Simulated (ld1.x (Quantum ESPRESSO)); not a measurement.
Scattering properties, ultrasoft potential for Cu

Cu, ultrasoft, made with ld1.x (Quantum ESPRESSO) 7.5 (LDA (PZ), scalar-relativistic). Core [Ar], reference 3d10 4s0.5 4p0.5. Waves: 4s (bound): rcut 1.50, rcutus 2.10 bohr; 4s channel at -0.1 Ry: rcut 1.50, rcutus 2.10 bohr; 4p (bound): rcut 3.15, rcutus 3.80 bohr; 4p channel at 0.6 Ry: rcut 3.15, rcutus 3.80 bohr; 3d (bound): rcut 1.00, rcutus 1.20 bohr; 3d channel at 1 Ry: rcut 1.00, rcutus 1.20 bohr. Local part: all-electron potential smoothed inside 1.05 bohr (lloc = -1). Core correction: Bessel-smoothed model core, default radius (core density twice the valence density). Augmentation charge: PSQ, inside the norm-conserving radii.

The phase is arctan(r·u′/u) with u = r·R(r), unwrapped; energies in Ry, scanned from -2 to 5 Ry. A pole is an energy at which the radial function vanishes at the test radius. The pseudo phase is shifted by a multiple of π to meet the all-electron one at the reference energy, and phase errors are pseudo minus all-electron; the curves can meet again beyond the range given. Levels narrower than the energy grid can be missing from the lists of poles.

For each channel, where are the poles, and over which energies does the pseudopotential scatter like the atom?

```json
{"channel": "s", "radius (bohr)": "4.11", "reference energy (Ry)": "-0.42", "poles, all-electron": "-0.21, 2.35", "poles, pseudo": "-0.21, 2.35", "unbroken range about the reference energy with phases within 0.05 rad": "below 4.0", "phase error 1 Ry above the reference energy (rad)": "-0.000"}
{"channel": "p", "radius (bohr)": "4.11", "reference energy (Ry)": "-0.10", "poles, all-electron": "0.37, 3.01", "poles, pseudo": "0.37, 1.85, 3.37", "unbroken range about the reference energy with phases within 0.05 rad": "below 1.4", "phase error 1 Ry above the reference energy (rad)": "-0.000"}
{"channel": "d", "radius (bohr)": "4.11", "reference energy (Ry)": "-0.47", "poles, all-electron": "-0.46, 1.39, 4.25", "poles, pseudo": "-0.46, 1.39, 4.25", "unbroken range about the reference energy with phases within 0.05 rad": "the whole range", "phase error 1 Ry above the reference energy (rad)": "+0.000"}
```

Note: ghost state, extra bound levels that the all-electron valence spectrum of the same l lacks: s at -145.9 eV. A true bound ghost makes a file unfit for plane-wave use.

Phases in the d channel:

| E (Ry) | all-electron | pseudo |
| --- | --- | --- |
| -2.00 | 1.403 | 1.403 |
| -1.76 | 1.393 | 1.393 |
| -1.52 | 1.380 | 1.380 |
| -1.28 | 1.364 | 1.364 |
| -1.04 | 1.343 | 1.343 |
| -0.80 | 1.313 | 1.313 |
| -0.56 | 1.236 | 1.236 |
| -0.32 | -1.871 | -1.871 |
| -0.08 | -1.978 | -1.978 |
| 0.16 | -2.176 | -2.176 |
| 0.40 | -2.791 | -2.791 |
| 0.64 | -3.996 | -3.996 |
| 0.88 | -4.449 | -4.449 |
| 1.12 | -4.613 | -4.613 |
| 1.36 | -4.704 | -4.704 |
| 1.60 | -4.772 | -4.772 |
| 1.84 | -4.840 | -4.840 |
| 2.08 | -4.931 | -4.931 |
| 2.32 | -5.106 | -5.106 |
| 2.56 | -5.717 | -5.717 |
| 2.80 | -7.131 | -7.131 |
| 3.04 | -7.546 | -7.546 |
| 3.28 | -7.681 | -7.681 |
| 3.52 | -7.750 | -7.750 |
| 3.76 | -7.794 | -7.794 |
| 4.00 | -7.826 | -7.826 |
| 4.24 | -7.853 | -7.853 |
| 4.48 | -7.878 | -7.878 |
| 4.72 | -7.903 | -7.903 |
| 4.96 | -7.931 | -7.931 |

Cost: the run behind this took 1.9 s of wall time on one thread (processor not recorded).
